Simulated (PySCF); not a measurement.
Species: `F[SiH2][SiH2]O[SiH2]C[SiH3]`. The columns A, B, C and D hold Mulliken, IAO, Hirshfeld and ESP-fitted charges (e) of one PBE0/pcSseg-1 density (PySCF), in a shuffled order. Coordinates in Å (GFN2-xTB); the density's dipole moment is (2.02, -1.37, -0.64) D.

| atom | x | y | z | A | B | C | D |
| --- | --- | --- | --- | --- | --- | --- | --- |
| F1 | -3.689 | 2.293 | 0.064 | -0.304 | -0.446 | -0.554 | -0.223 |
| Si2 | -2.156 | 1.770 | -0.010 | +0.441 | +0.625 | +0.782 | +0.334 |
| Si3 | -2.281 | -0.480 | -0.434 | +0.389 | +0.564 | +0.725 | +0.332 |
| O4 | -0.738 | -0.975 | -0.483 | -0.408 | -0.734 | -0.898 | -0.303 |
| Si5 | 0.602 | -1.881 | -0.551 | +0.684 | +0.888 | +1.024 | +0.408 |
| C6 | 2.015 | -0.738 | -1.088 | -0.607 | -0.869 | -0.850 | -0.250 |
| Si7 | 2.271 | 0.801 | -0.006 | +0.523 | +0.500 | +0.616 | +0.318 |
| H8 | -1.620 | 2.214 | 1.280 | -0.084 | -0.097 | -0.123 | -0.075 |
| H9 | -1.590 | 2.642 | -1.042 | -0.078 | -0.099 | -0.124 | -0.076 |
| H10 | -2.953 | -1.296 | 0.590 | -0.089 | -0.095 | -0.130 | -0.078 |
| H11 | -2.876 | -0.855 | -1.726 | -0.089 | -0.096 | -0.130 | -0.078 |
| H12 | 0.364 | -2.951 | -1.524 | -0.150 | -0.114 | -0.151 | -0.085 |
| H13 | 0.803 | -2.424 | 0.793 | -0.147 | -0.117 | -0.154 | -0.085 |
| H14 | 2.936 | -1.320 | -1.105 | +0.159 | +0.170 | +0.166 | +0.045 |
| H15 | 1.843 | -0.416 | -2.116 | +0.159 | +0.175 | +0.166 | +0.046 |
| H16 | 2.595 | 0.402 | 1.367 | -0.124 | -0.073 | -0.119 | -0.076 |
| H17 | 3.396 | 1.577 | -0.546 | -0.126 | -0.073 | -0.114 | -0.078 |
| H18 | 1.070 | 1.644 | -0.004 | -0.147 | -0.109 | -0.131 | -0.076 |

Task: Which column most likely holds the ESP-fitted charges?

Result: A. Σ q r misses the density's dipole by 0.04 D (A), 0.80 D (D), 1.15 D (B), 1.29 D (C). Charges fitted to the outside potential are the only set here that is tied to the molecule's multipoles.

Task: And the Hirshfeld charges?

Result: D. The mean sizes are 0.165 e (D), 0.262 e (A), 0.325 e (B), 0.387 e (C), and Hirshfeld charges are commonly the smallest of these schemes.

As computed, A = ESP-fitted, B = Mulliken, C = IAO, D = Hirshfeld. Hydrogens on carbon: ESP-fitted +0.16 to +0.16, Mulliken +0.17 to +0.17, IAO +0.17 to +0.17, Hirshfeld +0.04 to +0.05 e.

The Mulliken scheme gives each basis function's population to the atom it is centred on and halves the overlap population of two atoms between them. The IAO scheme projects the occupied orbitals on a minimal set of polarised atomic orbitals and counts the electrons in each atom's part of it.

Isolated species at its GFN2-xTB geometry (one conformer only).

Conformer computed: `[F:1][SiH2:2][SiH2:3][O:4][SiH2:5][CH2:6][SiH3:7]`: F1–Si2–Si3–O4 -179°, Si2–Si3–O4–Si5 172°, Si3–O4–Si5–C6 162°, O4–Si5–C6–Si7 55°.

Run time: the PBE0/pcSseg-1 NMR shielding run behind this (18 atoms in its input) needed 86 s (wall time) on one thread of Arm Neoverse N1, with a peak memory of 0.92 GiB. The host was shared with other jobs.
